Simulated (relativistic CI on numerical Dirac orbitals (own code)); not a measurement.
# Ts⁵⁸⁺: sensitivity of the levels to the model

Base calculation: Dirac-Coulomb-Breit CI, orbitals from a KLI potential per configuration, model QED (radiative potential, 1s self-energy scaled to tabulated hydrogen-like ionisation energies up to Z = 110 and extrapolated), unscaled Slater integrals.

CI space (outside the closed core [Ar] 3d10): 4s2 4p6 4d10 4f13, 4s2 4p6 4d9 4f14, 4s2 4p6 4d10 4f12 5s, 4s2 4p6 4d10 4f11 5s2, 4s2 4p5 4d10 4f14, 4s2 4p6 4d10 4f12 5p, 4s2 4p6 4d10 4f11 5s 5p, 4s2 4p6 4d9 4f13 5s, 4s2 4p6 4d9 4f12 5s2, 4s2 4p6 4d10 4f12 5d, 4s2 4p6 4d8 4f14 5s, 4s2 4p6 4d10 4f11 5s 5d, 4s 4p6 4d10 4f14, 4s2 4p6 4d9 4f13 5p, 4s2 4p6 4d10 4f12 5f, 4s2 4p6 4d8 4f14 5p. Levels of other configurations are missing.

Variants: (1) Breit term removed; (2) configuration mixing switched off. Shifts of the energy above 4s2 4p6 4d10 4f13 2F°_7/2, in eV, for the lowest level and the first level of each name with at least 55 % of one term (blank where a level changes its place among those of its configuration and J or its character, or is not in the variant):

```csv
Level,Base,Δ(1),Δ(2)
4s2 4p6 4d10 4f13 2F°_7/2,0.000,0.000,0.000
4s2 4p6 4d10 4f13 2F°_5/2,48.739,+1.161,-0.022
4s2 4p6 4d10 4f12 5s 4H_13/2,468.548,-2.697,+0.177
4s2 4p6 4d10 4f12 5s 2H_11/2,471.088,-2.812,+0.294
4s2 4p6 4d10 4f12 5s 4F_9/2,471.246,-3.186,+0.347
4s2 4p6 4d10 4f12 5s 4H_11/2,517.236,-1.653,+0.155
4s2 4p6 4d10 4f12 5s 4H_9/2,517.304,-1.775,+0.326
4s2 4p6 4d10 4f12 5s 4F_7/2,519.761,-2.017,+0.417
4s2 4p6 4d10 4f12 5s 4F_5/2,521.463,-2.200,+0.447
4s2 4p6 4d10 4f12 5s 2I_13/2,530.347,-1.170,+0.192
4s2 4p6 4d10 4f12 5s 2I_11/2,530.603,-1.303,+0.377
4s2 4p6 4d10 4f12 5s 4P_3/2,534.122,-2.710,+0.734
4s2 4p6 4d10 4f12 5s 2P_1/2,535.843,-2.760,+0.726
4s2 4p6 4d10 4f12 5s 4H_7/2,566.857,-0.623,+0.381
4s2 4p6 4d9 4f14 2D_5/2,573.432,+2.533,+0.031
4s2 4p6 4d10 4f12 5p 2P°_1/2,620.245,-6.690,+1.165
4s2 4p6 4d10 4f12 5p 2K°_13/2,654.867,-3.616,-0.062
4s2 4p6 4d10 4f12 5p 2H°_11/2,655.896,-3.901,+0.404
4s2 4p6 4d9 4f14 2D_3/2,735.696,+4.896,+0.095
4s2 4p6 4d10 4f11 5s2 4I°_15/2,954.684,-5.559,-0.054
4s2 4p6 4d10 4f11 5s2 2D°_5/2,974.480,-6.983,+0.093
4s2 4p6 4d10 4f12 5p 4I°_15/2,985.050,-1.099,-0.085
```

At this charge energies of transitions that change n are usually good to better than 1 %, and those within a shell (Δn = 0) to a few per cent.

Ionisation energy from the two ground configurations alone: base 3675.54 eV; Breit term removed 3677.49 eV.

LS names give the leading component of a level, which can be under half, so a name can repeat, a term be missing and a line seem to break the LS rules.

Time and hardware: 3 timed runs behind this took 1.6 to 1.9 s of wall time each, on one thread (processor not recorded).
